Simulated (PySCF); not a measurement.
Compound: C5H6OSe.
Structure used (GFN2-xTB), in Å, numbered top down from 1:
```xyz
13
C5H6OSe angstrom
O     -2.050    0.711    0.889
C     -1.540    0.184   -0.317
C     -0.076   -0.144   -0.230
C      0.891    0.825    0.160
C      2.164    0.366    0.212
Se     2.285   -1.425   -0.255
C      0.447   -1.375   -0.479
H     -1.874    0.085    1.600
H     -1.702    0.968   -1.063
H     -2.104   -0.710   -0.621
H      0.612    1.837    0.398
H      3.042    0.928    0.476
H     -0.099   -2.249   -0.787
```

A PySCF run (density fitting, gas phase, GFN2-xTB geometry) gave HOMO -5.71 eV, LUMO -1.42 eV, dipole 1.05 D and E = -2665.141 Eh.

Question: Which of these levels was it?
A. OPBE/3-21G
B. LDA/cc-pVDZ
C. revPBE/6-31G

Answer: B. It is LDA/cc-pVDZ. All candidates on this geometry:

| level and settings | kind | basis functions | SCF cycles | E (Eh) | HOMO (eV) | LUMO (eV) | dipole (D) |
| --- | --- | --- | --- | --- | --- | --- | --- |
| LDA/cc-pVDZ | LDA | 141 | 15 | -2665.1410 | -5.71 | -1.42 | 1.05 |
| OPBE/3-21G, energy threshold 1e-07 Eh | GGA | 88 | 10 | -2658.6032 | -5.41 | -1.05 | 1.42 |
| revPBE/6-31G, level shift 0.1 Eh, fitting basis def2-universal-jkfit | GGA | 93 | 12 | -2670.1652 | -5.54 | -1.06 | 1.27 |

The nearest other candidate, by the summed differences of HOMO and LUMO, is revPBE/6-31G: its HOMO differs by +0.17 eV and its LUMO by +0.36 eV. Cycle counts include a coarse-grid stage where the run had one.

Time and hardware: 3 timed runs behind this (inputs of 13 atoms) took 14 to 30 s of wall time each, on one thread of Arm Neoverse N1. Among them: OPBE/3-21G indirect spin-spin coupling, 14 s; revPBE/6-31G NMR shielding, 24 s. This isn't a like-for-like benchmark. The hosts were shared with other jobs, which can slow a run.
